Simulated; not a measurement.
Mt+, configuration [Rn] 5f13 6d7 7s2 (not the ground configuration). All-electron calculation, scalar-relativistic Kohn-Sham, PBE, spin-polarised, spherical densities, finite nucleus; open shells are filled with parallel spins first (spin-orbit coupling, left out, can overturn this in heavy ions); Fermi nuclear charge, rms radius 6.02 fm (estimated from 0.836 A^(1/3) + 0.57 fm). Program: a radial shooting solver on a logarithmic mesh with Libxc functionals.

Radial electron density D(r) = 4 pi r^2 rho(r):

```
   r/bohr * D(r) (the largest magnitude, 225, reaches the edge; | marks zero)
 0.001003 |             *
 0.001371 |                  *
 0.001858 |                        *
 0.002538 |                              *
 0.003468 |                                    *
 0.004737 |                                        *
  0.00642 |                                        *
 0.008771 |                                     *
  0.01198 |                                  *
  0.01637 |                                    *
  0.02236 |                                              *
  0.03031 |                                                      *
  0.04141 |                                                  *
  0.05657 |                                           *
  0.07728 |                                                  *
   0.1047 |                                                    *
   0.1431 |                                      *
   0.1955 |                                       *
   0.2671 |                                    *
   0.3619 |                  *
   0.4945 |                *
   0.6755 |            *
   0.9229 |      *
    1.251 |   *
    1.709 | *
    2.334 |*
    3.189 *
    4.322 *
    5.905 *
    8.067 *
```

D(r) has 5 maxima, at r = 0.00569, 0.0326, 0.0944, 0.222, 0.506 bohr, and minima at 0.0129, 0.0579, 0.161, 0.428 bohr, inside which lie 1.78, 10.60, 30.31, 62.85 electrons.

Cost: the run behind this took 0.35 s of wall time on one thread (processor not recorded).
